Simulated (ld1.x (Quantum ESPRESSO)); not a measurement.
**Scattering properties, ultrasoft potential for Po**

ld1.x (Quantum ESPRESSO) 7.5 input, shortened:

```
&input
   title='Po', zed=84., rel=1, dft='PBE', iswitch=3,
   config='[Xe] 4f14 5d10 6s2 6p2 6d-2'
 /
 &inputp
   pseudotype=3, tm=.true., lloc=-2, rcloc=2.10,
   nlcc=.false.
 /
6
6S  1  0   2.00   0.00  1.35  1.50  0.0
6S  1  0   0.00   0.55  1.35  1.50  0.0
6P  2  1   2.00   0.00  1.95  2.45  0.0
6P  2  1   0.00  -1.10  1.95  2.45  0.0
6D  3  2  -2.00  -0.20  1.75  2.10  0.0
6D  3  2  -2.00   0.75  1.75  2.10  0.0
 &test
   configts(1)='6s2 6p2'
 /
```

The phase is arctan(r·u′/u) with u = r·R(r), unwrapped; energies in Ry, scanned from -4 to 5 Ry. A pole is an energy at which the radial function vanishes at the test radius. The pseudo phase is shifted by a multiple of π to meet the all-electron one at the reference energy, and phase errors are pseudo minus all-electron; the curves can meet again beyond the range given. Levels narrower than the energy grid can be missing from the lists of poles.

**Question.** For each channel, where are the poles, and over which energies does the pseudopotential scatter like the atom?

**Answer.**

```tsv
channel	radius (bohr)	reference energy (Ry)	poles, all-electron	poles, pseudo	unbroken range about the reference energy with phases within 0.05 rad	phase error 1 Ry above the reference energy (rad)
s	2.65	-2.50	-1.66	-0.95, 0.17	not even at the reference energy	-1.014
p	2.65	-1.55	0.09	1.84	not even at the reference energy	-1.123
d	2.65	-0.20	-3.72, 2.82	0.94, 4.63	not even at the reference energy	+0.967
```

An occupied level of the Bessel-basis test differs from the generator's by 1.36 Ry, so cutoffs and ghosts were not judged. Its overlap operator is not positive definite in a basis up to 400 Ry (lowest eigenvalue s -0.01), so the file is unfit for use: the generalised eigenproblem breaks down once the basis is large enough, and its test numbers describe a broken file. The potential misses its own reference levels by up to 19.7 eV, so it is not fit for use.

Phases in the s channel:

```csv
E (Ry),all-electron,pseudo
-4.00,1.206,-1.801
-3.76,1.148,-1.813
-3.52,1.054,-1.827
-3.28,0.877,-1.844
-3.04,0.469,-1.865
-2.80,-0.396,-1.891
-2.56,-1.052,-1.927
-2.32,-1.321,-1.976
-2.08,-1.452,-2.050
-1.84,-1.530,-2.174
-1.60,-1.582,-2.423
-1.36,-1.623,-3.010
-1.12,-1.656,-3.944
-0.88,-1.685,-6.471
-0.64,-1.713,-7.539
-0.40,-1.741,-7.696
-0.16,-1.770,-7.780
0.08,-1.803,-7.837
0.32,-1.841,-7.879
0.56,-1.886,-7.914
0.80,-1.945,-7.944
1.04,-2.024,-7.972
1.28,-2.138,-8.000
1.52,-2.314,-8.029
1.76,-2.601,-8.060
2.00,-3.045,-8.095
2.24,-3.545,-8.138
2.48,-3.916,-8.191
2.72,-4.144,-8.262
2.96,-4.286,-8.362
3.20,-4.380,-8.514
3.44,-4.446,-8.761
3.68,-4.495,-9.162
3.92,-4.532,-9.678
4.16,-4.563,-10.104
4.40,-4.587,-10.370
4.64,-4.608,-10.531
4.88,-4.626,-10.636
```

Timing: the run behind this took 11 s (wall time) on one thread (processor not recorded).
